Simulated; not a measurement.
Values are calculated unless marked as measured or tabulated.
Charge is removed step by step from the 4p (averaged over the sub-levels emptied) level of the lawrencium ion Lr+, starting from [Rn] 5f14 7s2. Level of theory: Dirac Kohn-Sham, PBE, spin-unpolarised, spherical densities, point nucleus (a radial shooting solver on a logarithmic mesh with Libxc functionals).

removed (e)  E - E(0) (eV)  eigenvalue (eV)  E minus straight line (eV)
0                    0.000          -1626.5                       0.000
0.125               203.62          -1631.5                      -2.213
0.25                407.86          -1636.5                      -3.803
0.375               612.74          -1641.5                      -4.766
0.5                 818.24          -1646.6                      -5.097
0.625               1024.4          -1651.7                      -4.790
0.75                1231.2          -1656.8                      -3.841
0.875               1438.6          -1662.0                      -2.246
1                   1646.7          -1667.3                       0.000

Removing the whole electron costs 1646.7 eV by Delta-SCF, against 1626.5 eV from minus the eigenvalue at the starting occupation. Slater's transition state (half an electron removed) gives 1646.6 eV. Integrating minus the eigenvalue over the occupation (Janak's theorem) gives 1646.7 eV. The mean slope of the eigenvalue, de/dn, is 40.8 eV per electron.

Run times: 9 timed runs behind this needed 0.2 to 0.21 s of wall time each (median 0.21 s), on one thread of Arm Neoverse V2. The hosts were shared with other jobs.
